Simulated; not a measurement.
`CC[SiH2][AlH2]` + `O[SiH2]S` → `CC[SiH2]O` + `[AlH2][SiH2]S`  (redistribution)

Program: an electronic-structure code. Geometries: PBE0-D4/def2-TZVP. ΔE: electronic, gas phase. CCSD(T)/CBS adds triple-zeta CCSD(T) − MP2 to the extrapolated MP2 energy (def2 sets, frozen cores). Functionals use def2-TZVPP. One conformer a species, not always the lowest.

```
         species  ωB97M-V energy (Eh)
`CC[SiH2][AlH2]`           -613.46741
      `O[SiH2]S`           -765.37437
     `CC[SiH2]O`           -445.76720
 `[AlH2][SiH2]S`           -933.07243
```

Question: Work out ΔE.

Answer: ΔE = (-445.76720) + (-933.07243) − (-613.46741) − (-765.37437) = 0.00215 Eh = +1.3 kcal/mol. CCSD(T)/CBS gives +1.3 kcal/mol.

Largest T1 diagnostic among the species: 0.012.

In def2-TZVPP, CCSD(T) changes the Hartree–Fock value by +1.2 kcal/mol (the triples alone add +0.2 kcal/mol) and MP2 changes it by +1.2 kcal/mol.

Wall times of runs on species here: PBE0-D4/def2-TZVP vibrational analysis (3 runs), 65 s to 1.9 min each. They ran on 2 to 4 threads of various AMD EPYC, Arm Neoverse and Intel Xeon processors. Shared hosts; development build.
